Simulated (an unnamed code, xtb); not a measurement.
Two structures of C3H3FLiNa

Structure a: a singlet given by its coordinates. Structure b: a singlet given by its coordinates. Both are isolated molecules in the gas phase, relaxed with PBE-D3(BJ)/def2-SVP.

a (Å):

```xyz
9

C    -1.9672    0.5967   -0.2627
C    -0.8102    0.5922   -1.0013
C     0.2511    0.4005   -1.6989
F    -1.2940   -2.7948   -1.0541
Li   -2.1385   -1.5378   -0.3812
Na    0.3301   -1.9716   -2.0024
H    -2.8971    0.9590   -0.7420
H    -1.8977    0.7918    0.8249
H     0.9414    1.1793   -2.0561
```

Close contacts (Å): C1–C2 1.37, C1–Li5 2.14, C2–C3 1.28, C3–Na6 2.39, F4–Li5 1.66, F4–Na6 2.05, Li5–Na6 2.99, C1–H7 1.11, C1–H8 1.11, C3–H9 1.10.

b (Å):

```xyz
9

C    -0.6674   -0.7702    1.0778
C    -1.6516    0.0133    0.7904
C    -2.5846    0.9055    0.3450
F     0.8300    0.6881   -1.5469
Li    0.8379   -0.4084   -0.2843
Na   -0.9935    1.5891   -1.4452
H    -0.6947   -1.4839    1.9191
H    -2.7424    1.8499    0.8990
H    -3.4538    0.5405   -0.2338
```

Close contacts (Å): C1–C2 1.29, C1–Li5 2.06, C2–C3 1.37, C3–Na6 2.49, F4–Li5 1.67, F4–Na6 2.04, Li5–Na6 2.95, C1–H7 1.10, C3–H8 1.11, C3–H9 1.11.

Energies in hartree; the thermal terms are from PBE-D3(BJ)/def2-SVP harmonic frequencies (ideal gas, rigid rotor, one conformer each, 200 K, 1 atm) and include the zero-point energy:

|  | a | b |
| --- | --- | --- |
| E, CCSD(T)/def2-SVP | −384.568829 | −384.571102 |
| E, MP2/def2-SVP | −384.520758 | −384.522446 |
| E, MP2/def2-TZVPP | −385.186706 | −385.188058 |
| zero-point energy | 0.046735 | 0.047038 |
| H(200 K) − E | 0.051579 | 0.051844 |
| G(200 K) − E | 0.027450 | 0.027679 |

Problem. Correct the CCSD(T) difference for the basis set by the MP2 change, then work out ΔE, ΔE₀, ΔH and ΔG for a → b in kcal/mol (1 Eh = 627.51 kcal/mol) and the equilibrium ratio [b]/[a].

Solution. 1. Differences b − a: CCSD(T) −0.002273, MP2 in the small set −0.001688, MP2 in the large set −0.001352 Eh.
2. ΔE = −0.002273 + (−0.001352 − (−0.001688)) = −0.001937 Eh = −1.22 kcal/mol.
3. ΔE₀ = ΔE + ΔZPE = −0.001937 + (+0.000303) Eh = −1.03 kcal/mol.
4. ΔH = ΔE + (+0.000265) Eh = −1.05 kcal/mol.
5. ΔG = ΔE + (+0.000229) Eh = −1.07 kcal/mol, so ΔS = (ΔH − ΔG)/T = +0.5 J/(mol K).
6. kT = 0.6334 mEh, so K = [b]/[a] = exp(−ΔG/kT) = exp(+2.70) ≈ 15.

Structure b is favoured at this temperature. An error of 1 kcal/mol in ΔG would change K by a factor of 12. Mirror images and further conformers aren't counted.

Other levels gave ΔE = −0.1 (GFN2-xTB); −7.2 (HF/STO-3G, GFN2-xTB geometries); −0.5 (r2SCAN-D4/def2-SVP, GFN2-xTB geometries); −1.2 (PBE-D3(BJ)/def2-SVP); −2.0 (HF/def2-SVP); −1.1 (MP2/def2-SVP); −1.4 (CCSD(T)/def2-SVP) kcal/mol. The correlated steps freeze 5 core orbitals; the last core shell of Li and Na is correlated, in a basis made for valence electrons. Programs: unnamed code, xtb 6.7.1.

Wall time of the runs with 9 atoms in the input: unnamed code (12 runs), 0.14 to 51 s each. They ran on 2 threads of Arm Neoverse V2. The times give a sense of scale. The hosts were shared with other jobs. The unnamed code was a development build.
